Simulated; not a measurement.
`O[SiH2]C1=NC1` + `[NH2][GaH][OH]` → `[NH2][GaH][O][SiH2]O` + `C1=NC1`  (ligand exchange at the Si–C bond)

Computed with an electronic-structure code on PBE0-D4/def2-TZVP structures; ΔE is electronic, products minus reactants. CCSD(T)/CBS is the MP2 limit (def2-TZVPP, def2-QZVPP) plus CCSD(T) − MP2 in def2-TZVPP, frozen cores. DFT in def2-TZVPP. B3LYP here is the variant with VWN-RPA as its local correlation; programs differ in this. For Ga outer-core shells are correlated without core-valence functions, which leaves a few kJ/mol of doubt a bond. Scalar relativity is left out up to krypton. One conformer a species, not always the lowest.

`O[SiH2]C1=NC1`:

```xyz
10

O     1.190    0.333    2.101
Si    0.414    0.977    0.812
C    -0.115   -0.352   -0.376
N    -0.162   -1.606   -0.467
C    -0.728   -0.825   -1.617
H     0.828   -0.459    2.502
H     1.363    1.884    0.131
H    -0.828    1.705    1.179
H    -0.154   -0.828   -2.539
H    -1.808   -0.829   -1.727
```

`[NH2][GaH][OH]`:

Z-matrix (Å, degrees):
```
N
Ga 1 1.813
H 1 1.005 2 123.2
H 1 1.005 2 124.9 3 180.0
O 2 1.789 1 117.7 3 -180.0
H 2 1.547 1 124.0 3 0.0
H 5 0.959 2 114.5 1 0.0
```

`[NH2][GaH][O][SiH2]O`:

```xyz
11

N     1.503   -0.765   -1.080
Ga    0.657   -1.579    0.290
O    -0.656   -0.590    1.010
Si   -1.377    0.795    0.581
O    -0.392    1.772   -0.322
H     1.191    0.131   -1.419
H     2.219   -1.181   -1.648
H     0.959   -2.962    0.907
H    -1.781    1.517    1.817
H    -2.541    0.528   -0.297
H     0.217    2.332    0.161
```

`C1=NC1`:

Cartesian coordinates in Å:
```
C 0.459 0.654 0.196
N 0.693 -0.372 0.862
C -0.389 -0.438 -0.214
H 0.803 1.678 0.121
H -1.415 -0.503 0.136
H -0.152 -1.019 -1.101
```

Question: Is it downhill or uphill in electronic energy at CCSD(T)/CBS, and by how much? (Best estimate.)

Answer: the program gave: Downhill: ΔE = -26.9 kcal/mol.

Question: What do these levels give: r2SCAN-D4, PBE0-D4, B3LYP-D4, ωB97X-V, B2PLYP, PBE, PBE0, MP2/def2-TZVPP, SCS-MP2/def2-TZVPP, CCSD/def2-TZVPP, CCSD(T)/def2-TZVPP, HF/CBS(def2)? (An estimate is asked.)

Answer: Computed: r2SCAN-D4 -26.5, PBE0-D4 -25.4, B3LYP-D4 -27.2, ωB97X-V -26.9, B2PLYP -27.0, PBE -23.1, PBE0 -24.8, MP2/def2-TZVPP -27.2, SCS-MP2/def2-TZVPP -27.6, CCSD/def2-TZVPP -27.8, CCSD(T)/def2-TZVPP -27.4, HF/CBS(def2) -30.1 kcal/mol.

Largest T1 diagnostic among the species: 0.014.

The D4 term adds −1.1 kcal/mol with B3LYP and −0.6 kcal/mol with PBE0; it sums over pairs of atoms, weighted by their polarisabilities, and B3LYP, whose exchange is more repulsive, gets the larger term. From PBE to PBE0 (25 % exact exchange), in def2-TZVPP and without D4, ΔE moves by −1.6 kcal/mol.

Wall-clock times of runs on species here (6 to 11 atoms): PBE0-D4/def2-TZVPP single point (4 runs), 1.1 to 3.8 s each on 2 to 4 threads; B3LYP-D4/def2-TZVPP single point (4 runs), 1.4 to 6 s each on 2 to 4 threads; wB97X-V/def2-TZVPP single point (4 runs), 3.5 to 9.5 s each on 2 to 4 threads; MP2/def2-QZVPP single point (4 runs), 6 to 30 s each on 2 to 4 threads; PBE0-D4/def2-TZVP vibrational analysis (2 runs), 30 to 56 s each on 2 threads; CCSD(T)/def2-TZVPP single point (4 runs), 8.5 s to 5.2 min each on 2 to 4 threads. They ran on Arm Neoverse V1 or Arm Neoverse V2 (where recorded). Some hosts were shared with other jobs. The program was a development build.
